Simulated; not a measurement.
Relaxation of a periodic cell of 29 atoms, H$_{18}$CO$_{10}$ (contents 8 H2O + 1 HCOOH, density as packed 1.04 g/cm³ with natural masses), to a largest force component of 0.3 eV/Å in at most 15 steps.

Theory: DFT PBE, scalar-relativistic, plane waves, PAW. Settings: cutoff 420 eV, k mesh 1x1x1, fermi-dirac smearing 0.02 eV, no spin polarisation.

```xyz
29
Lattice="6.7166 0.0000 0.0000 0.0000 6.7166 0.0000 0.0000 0.0000 6.7166" Properties=species:S:1:pos:R:3
O 3.456 5.554 5.877
H 3.902 5.836 5.065
H 3.814 6.143 6.558
O 6.285 5.765 2.584
H 5.810 6.123 3.349
H 5.661 5.136 2.194
O 4.316 3.449 4.355
H 4.416 4.235 3.798
H 4.586 2.719 3.780
O 1.291 3.654 0.668
H 2.116 4.137 0.512
H 1.174 3.125 -0.135
O 0.923 0.434 4.860
H 1.452 1.186 5.166
H 1.276 -0.318 5.358
O 2.184 6.382 0.967
H 3.079 6.656 1.218
H 1.670 6.483 1.781
O 4.806 1.208 6.175
H 4.280 0.722 5.524
H 5.463 1.679 5.642
O 1.916 3.334 3.930
H 1.779 4.147 3.422
H 2.125 2.670 3.257
O 4.694 1.073 1.649
C 5.712 1.929 1.886
O 6.876 1.613 2.003
H 5.098 0.181 1.597
H 5.320 2.950 1.956
```

Problem. Where does it end, and by what steps?

Solution. It did not converge within its limit. Limits of this set-up: coarse k mesh. After 14 steps the energy has fallen by 5.568 eV; H6 moved furthest, 1.43 Å.

```csv
step,energy less start (eV),largest force component (eV/Å),accepted
0,0.0000,2.144,yes
1,-1.1495,0.969,yes
2,-1.7762,2.958,yes
3,-2.3987,2.767,yes
4,-2.9178,3.054,yes
5,-3.3510,2.268,yes
6,-3.7156,1.449,yes
7,-4.0915,1.068,yes
8,-4.3790,1.188,yes
9,-4.6504,0.999,yes
10,-4.9110,0.888,yes
11,-5.1290,0.600,yes
12,-5.3309,0.398,yes
13,-5.4586,0.686,yes
14,-5.5683,0.334,yes
```

```xyz
29
Lattice="6.7166 0.0000 0.0000 0.0000 6.7166 0.0000 0.0000 0.0000 6.7166" Properties=species:S:1:pos:R:3
O 2.778 5.865 5.954
H 3.615 6.320 5.685
H 2.695 6.130 6.919
O 6.031 5.539 3.141
H 6.590 5.994 3.826
H 5.427 4.893 3.586
O 4.460 3.341 4.088
H 3.490 3.448 3.887
H 4.719 2.652 3.443
O 1.747 3.645 0.619
H 2.253 4.182 -0.030
H 1.462 2.822 0.182
O 0.811 0.505 4.696
H 1.191 1.249 4.188
H 1.576 0.043 5.157
O 2.504 6.512 1.814
H 3.189 7.185 1.981
H 1.651 6.997 1.755
O 4.885 0.952 5.672
H 4.660 1.816 5.262
H 5.836 0.818 5.457
O 1.839 3.226 3.298
H 1.296 3.977 3.595
H 1.873 3.381 2.312
O 5.073 1.028 2.255
C 5.897 1.669 1.449
O 6.999 1.282 1.106
H 5.434 0.088 2.581
H 5.502 2.649 1.120
```

Run time: 35 s on 1 thread of Arm Neoverse V1, on a shared host, peak memory 0.35 GiB.
